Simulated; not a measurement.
A set of 12 reactions (substitution), with CCSD(T)/CBS values in kJ/mol:

```tsv
reaction	ΔE
`C[CH]1[AlH][AlH]1` + `CB(N)Cl` → `CNB(C)Cl` + `[CH2]1[AlH][AlH]1`	18.8
`O[CH2][GeH3]` + H₂Te → `[GeH3][CH2][TeH]` + H₂O	-83.9
`FC(F)(F)CC(Cl)Cl` + `[OH][In]([F])[F]` → `[F][In]([F])[O]CC(F)(F)F` + `ClCCl`	43.2
`CC1=C(F)C1C` + `[OH][SnH]([OH])[Br]` → `C[O][SnH]([OH])[Br]` + `CC1=C(F)C1`	68.1
`C=[CH][GaH][F]` + `C[SiH2]N` → `C=CN[SiH2]C` + `[F][GaH2]`	43.9
`COB(S)Cl` + `[CH3][Y]([OH])[F]` → `C[O][Y]([CH3])[F]` + `OB(S)Cl`	4.1
`OC[SiH2]Cl` + `CBO` → `CBOCO` + `[SiH3]Cl`	37.3
`FBC[CH2][AlH2]` + `N=CS` → `N=CS[CH2][AlH2]` + `CBF`	-37.5
`NCCCF` + H–F → `NCF` + `CCF`	9.0
`NC/N=C/S` + `N=CO` → `N=COCN` + `N=CS`	39.0
`CCCN` + H–F → `NCF` + `CC`	13.6
`CCCN` + NH₃ → `NCN` + `CC`	26.0
```

Program: an electronic-structure code. Geometries: PBE0-D4/def2-TZVP. ΔE: electronic, gas phase. CCSD(T)/CBS is the MP2 limit (def2-TZVPP, def2-QZVPP) plus CCSD(T) − MP2 in def2-TZVPP, frozen cores. This one scheme is used for every species. DFT in def2-TZVPP. B3LYP here is the variant with VWN-RPA as its local correlation; programs differ in this. Elements past krypton have def2 core potentials. For Br, Ga, Ge, In, Sn, Te, Y outer-core shells are correlated without core-valence functions, which leaves a few kJ/mol of doubt a bond. Scalar relativity is left out up to krypton. Each species was taken in one conformer, which may not be the lowest. Close contacts that the SMILES don't draw, and that count in the energies: F···In 2.52 Å in `[F][In]([F])[O]CC(F)(F)F`; Al···S 2.51 Å in `N=CS[CH2][AlH2]`.

Question: Give the mean, mean absolute and largest difference (level minus CCSD(T)/CBS, kJ/mol) for: PBE-D4, r2SCAN-D4, ωB97X-V, ωB97M-V, B2PLYP, PBE, r2SCAN, B3LYP, HF/def2-TZVPP, MP2/def2-TZVPP, SCS-MP2/def2-TZVPP, MP2/def2-QZVPP, SCS-MP2/def2-QZVPP, MP2/CBS(def2). (An estimate is asked.)

Answer: The calculation gave: 
| level | mean | mean absolute | largest |
| --- | --- | --- | --- |
| PBE-D4 | -4.2 | 8.2 | -19.4 |
| r2SCAN-D4 | -4.9 | 8.2 | -19.6 |
| ωB97X-V | -4.2 | 8.0 | 21.1 |
| ωB97M-V | -2.5 | 5.6 | 17.2 |
| B2PLYP | -4.0 | 7.1 | -18.2 |
| PBE | -5.0 | 9.3 | -22.6 |
| r2SCAN | -5.2 | 8.7 | -21.3 |
| B3LYP | -6.6 | 11.6 | -28.3 |
| HF/def2-TZVPP | -7.6 | 14.4 | 31.2 |
| MP2/def2-TZVPP | 1.8 | 3.2 | 11.9 |
| SCS-MP2/def2-TZVPP | -0.8 | 3.2 | -5.8 |
| MP2/def2-QZVPP | 2.2 | 4.2 | -10.5 |
| SCS-MP2/def2-QZVPP | -0.3 | 1.7 | 3.7 |
| MP2/CBS(def2) | 2.7 | 5.3 | -14.0 |

The largest T1 diagnostic in the set is 0.018, for `[OH][In]([F])[F]` (customary mark 0.02).

CCSD(T)/CBS is a level of theory with its own doubt, and the functionals carry their triple-zeta basis error, so these figures describe this set and don't rank the functionals.

Wall times of runs on species here (2 to 14 atoms): PBE-D4/def2-TZVPP single point (43 runs), 0.2 to 9 s each on 2 to 4 threads, plus one NVIDIA H100 GPU for 3 of the runs; wB97X-V/def2-TZVPP single point (43 runs), 0.4 to 15 s each on 2 to 4 threads, plus one NVIDIA H100 GPU for 3 of the runs; CCSD(T)/def2-QZVPP single point (13 runs), 0.75 s to 9.2 min each on 2 to 4 threads, plus one NVIDIA H100 GPU for 5 of the runs; PBE0-D4/def2-TZVP vibrational analysis (34 runs), 0.8 s to 3.1 min each on 2 to 4 threads, plus one NVIDIA H100 GPU for 3 of the runs. They ran on various AMD EPYC, Arm Neoverse and Intel Xeon processors (where recorded). Some hosts and some GPUs were shared with other jobs. The program was a development build.
